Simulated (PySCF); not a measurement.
Field gradients from PBE0/pcSseg-1 densities (PySCF, non-relativistic) at GFN2-xTB geometries, isolated species, one conformer each; χzz is the principal value of largest magnitude, with Q(14N) = 0.02044 b, Q(35Cl) = −0.0817 b, Q(17O) = −0.0256 b. Where η is near 1, a small change in the tensor can flip the sign of χzz. GFN2-xTB bond lengths can be off by several hundredths of an ångström, more for odd bonds, and the gradients follow them. The basis is small and wasn't made for field gradients, so the couplings can be 20 % off.

Question: Rank these 14N sites by the size of the quadrupole coupling, smallest first.
A. The nitrile nitrogen of `N#CC1=C(F)C[C@H]1[SiH3]`
B. The nitrile nitrogen of `N#C[C@H]1C/C(=C/F)[SiH2]1`
C. N7 (pyridine-type nitrogen) in `[cH:1]1[cH:2][cH:3][c:4](-[c:5]2[cH:6][n:7][n:8][s:9]2)[cH:10][cH:11]1`

Answer: B (4.455 MHz), A (4.700 MHz), C (5.641 MHz).

Question: Rank these 35Cl sites by the size of the quadrupole coupling, smallest first.
A. The chlorine bonded to C of `O=C(Cl)c1sccc1[SiH3]`
B. The chlorine on a fluorinated carbon of `F[C@@H](Cl)[C@H]1CCC(=S)C1`
C. The alkyl chlorine of `FC[C@@H]1O[C@@H](C(F)(F)F)C[C@H]1Cl`

Answer: A (64.08 MHz), B (73.45 MHz), C (76.57 MHz).

Question: Rank these 17O sites by the size of the quadrupole coupling, smallest first.
A. The carbonyl oxygen of `O=C(Cl)c1sccc1[SiH3]`
B. The cyclic ether oxygen of `FC[C@@H]1O[C@@H](C(F)(F)F)C[C@H]1Cl`
C. The sulfinyl oxygen of `C[S@@](=O)CCC#N`

Answer: A (8.712 MHz), C (10.09 MHz), B (12.44 MHz).

All sites together:

```tsv
nucleus	site	Vzz (au)	η	χzz (MHz)
14N	the nitrile nitrogen of N#C[C@H]1C/C(=C/F)[SiH2]1	-0.928	0.16	-4.455
14N	the nitrile nitrogen of N#CC1=C(F)C[C@H]1[SiH3]	-0.979	0.12	-4.700
14N	N7 (pyridine-type nitrogen) in [cH:1]1[cH:2][cH:3][c:4](-[c:5]2[cH:6][n:7][n:8][s:9]2)[cH:10][cH:11]1	-1.174	0.13	-5.641
35Cl	the alkyl chlorine of FC[C@@H]1O[C@@H](C(F)(F)F)C[C@H]1Cl	3.988	0.03	-76.57
35Cl	the chlorine bonded to C of O=C(Cl)c1sccc1[SiH3]	3.338	0.22	-64.08
35Cl	the chlorine on a fluorinated carbon of F[C@@H](Cl)[C@H]1CCC(=S)C1	3.826	0.06	-73.45
17O	the sulfinyl oxygen of C[S@@](=O)CCC#N	1.677	0.35	-10.09
17O	the cyclic ether oxygen of FC[C@@H]1O[C@@H](C(F)(F)F)C[C@H]1Cl	2.067	0.98	-12.44
17O	the carbonyl oxygen of O=C(Cl)c1sccc1[SiH3]	-1.448	0.19	8.712
```

Cost: 7 timed runs behind this (PBE0/pcSseg-1 NMR shielding; inputs of 14 to 19 atoms) took 24 s to 1.9 min of wall time each (median 51 s), on one thread of various Arm Neoverse and Intel Xeon processors (where recorded). Some hosts were shared with other jobs, which can slow a run.
